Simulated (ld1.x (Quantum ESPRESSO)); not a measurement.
Ranking TM potentials for Th

All share these settings but for the change named:

Th (Z = 90), norm-conserving Troullier–Martins (Kleinman–Bylander form), made with ld1.x (Quantum ESPRESSO) 7.5 (LDA (PZ), scalar-relativistic). Core [Xe] 4f14 5d10, reference 5f0 6s2 6p6 6d2 7s2 7p0. Waves: 6s (bound): rc 1.85 bohr; 6p (bound): rc 3.00 bohr; 6d (bound): rc 3.95 bohr; 5f (bound, empty): rc 2.10 bohr. Local part: all-electron potential smoothed inside 2.60 bohr (lloc = -1). Core correction: none.

Occupied shells without a wave of their own: 7s. They enter only through the test configuration that unscreens the potential.

Cutoff: the first of the cutoffs (Ry, on a coarse ladder) from which the occupation-weighted sum of valence levels, in a spherical-Bessel basis at the reference potential, stays within 10 and 1 mRy of its value at 400 Ry; the density cutoff is not measured.

The base gives 40 Ry.

Of 7 variants that were run, those that failed, showed a ghost or another fault, or gave nearly equal values are left out.

Problem. Rank these variants from softest to hardest (loose cutoff).
A. wave 6s (bound): rc 1.85 bohr becomes 6s (bound): rc 2.54 bohr
B. wave 6s (bound): rc 1.85 bohr becomes 6s (bound): rc 2.26 bohr
C. wave 6s (bound): rc 1.85 bohr becomes 6s (bound): rc 2.80 bohr

Solution. C (15 Ry), A (18 Ry), B (30 Ry).

Timing: 4 timed runs behind this took 4.1 to 5.2 s of wall time each, on one thread (processor not recorded).
